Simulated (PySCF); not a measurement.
# Electric field gradients and quadrupole coupling constants

Compound: C2H11B4N3.
SMILES with atom numbers: `[CH3:1][B:2]([CH3:3])[N:4]1[BH:5][NH:6][BH:7][NH:8][BH:9]1` (hydrogens: H10, H11, H12 on C1; H13, H14, H15 on C3; H16 on B5; H17 on N6; H18 on B7; H19 on N8; H20 on B9)

Structure used (PBE0-D3(BJ)/def2-SVP), in Å, numbered top down from 1:
```xyz
20
C2H11B4N3 angstrom
C     -2.2824   -1.0641   -0.4911
B     -1.3100    0.1705   -0.3383
C     -1.9383    1.6147   -0.4506
N      0.1182   -0.0155   -0.1006
B      0.7493   -1.2978   -0.3322
N      2.1458   -1.4462   -0.1000
B      2.9714   -0.3872    0.3771
N      2.3271    0.8619    0.6132
B      0.9401    1.0766    0.3773
H     -1.9784   -1.9694    0.0519
H     -3.3109   -0.7969   -0.2026
H     -2.3288   -1.3366   -1.5622
H     -2.8586    1.6054   -1.0547
H     -2.2427    1.9363    0.5633
H     -1.2606    2.3895   -0.8345
H      0.1228   -2.2437   -0.7421
H      2.5656   -2.3474   -0.2862
H      4.1546   -0.5398    0.5716
H      2.8770    1.6382    0.9568
H      0.4717    2.1648    0.6050
```

Field gradients from the PBE0/pcSseg-1 density (PySCF, non-relativistic), principal values in atomic units, ordered |Vxx| ≤ |Vyy| ≤ |Vzz|:

```json
{"atom": "B2", "Vxx": "-0.2001", "Vyy": "-0.3085", "Vzz": "0.5086"}
{"atom": "N4", "Vxx": "-0.0337", "Vyy": "-0.0570", "Vzz": "0.0907"}
{"atom": "B5", "Vxx": "-0.1731", "Vyy": "-0.2211", "Vzz": "0.3942"}
{"atom": "N6", "Vxx": "-0.1264", "Vyy": "-0.2321", "Vzz": "0.3585"}
{"atom": "B7", "Vxx": "-0.1730", "Vyy": "-0.2118", "Vzz": "0.3847"}
{"atom": "N8", "Vxx": "-0.1267", "Vyy": "-0.2320", "Vzz": "0.3587"}
{"atom": "B9", "Vxx": "-0.1731", "Vyy": "-0.2211", "Vzz": "0.3941"}
```

Find the asymmetry η = (Vxx − Vyy)/Vzz and the couplings χ = eQV/h (234.96 MHz × Q in barn × V in au), with Q(11B) = 0.04059 b, Q(14N) = 0.02044 b.

```tsv
atom	environment	nucleus	η	χzz (MHz)	χxx (MHz)	χyy (MHz)
B2	three-coordinate boron	11B	0.21	4.850	-1.908	-2.942
N4	boron-bound nitrogen	14N	0.26	0.436	-0.162	-0.274
B5	three-coordinate boron	11B	0.12	3.760	-1.651	-2.109
N6	boron-bound nitrogen	14N	0.29	1.722	-0.607	-1.115
B7	three-coordinate boron	11B	0.10	3.669	-1.650	-2.020
N8	boron-bound nitrogen	14N	0.29	1.723	-0.609	-1.114
B9	three-coordinate boron	11B	0.12	3.759	-1.651	-2.108
```

The tensor is traceless: Vxx + Vyy + Vzz = 0.

What is Vzz at N6 in SI units (1 au = 9.71736 × 10²¹ V/m²)?

0.3585 au = 3.484 × 10²¹ V/m².

And the gradient at the other heavy atoms, for which no coupling is worked out here?

```tsv
atom	environment	Vzz (au)	η
C1	sp3 carbon bound to boron	-0.142	0.48
C3	sp3 carbon bound to boron	-0.142	0.48
```

What couplings would deuterons (Q(2H) = 0.00286 b) have in place of the hydrogens, at this geometry?

| atom | bonded to | bond length (Å) | Vzz (au) | η | χzz (kHz) |
| --- | --- | --- | --- | --- | --- |
| H10 | C1 | 1.099 | 0.3013 | 0.02 | 202 |
| H11 | C1 | 1.101 | 0.2976 | 0.02 | 200 |
| H12 | C1 | 1.106 | 0.2927 | 0.02 | 197 |
| H13 | C3 | 1.101 | 0.2980 | 0.02 | 200 |
| H14 | C3 | 1.106 | 0.2923 | 0.02 | 196 |
| H15 | C3 | 1.099 | 0.3011 | 0.02 | 202 |
| H16 | B5 | 1.206 | 0.2013 | 0.01 | 135 |
| H17 | N6 | 1.011 | 0.4067 | 0.10 | 273 |
| H18 | B7 | 1.209 | 0.2000 | 0.00 | 134 |
| H19 | N8 | 1.011 | 0.4066 | 0.10 | 273 |
| H20 | B9 | 1.206 | 0.2012 | 0.01 | 135 |

Geometry: PBE0-D3(BJ)/def2-SVP; no solvent, vibrations or thermal averaging. A larger basis could move these couplings by a tenth or more.

Timing: the PBE0/pcSseg-1 NMR shielding run behind this (20 atoms in its input) took 1.9 min (wall time) on one thread of Intel Xeon at 2.5 GHz, with a peak memory of 0.92 GiB. The host was shared with other jobs, which can slow a run.
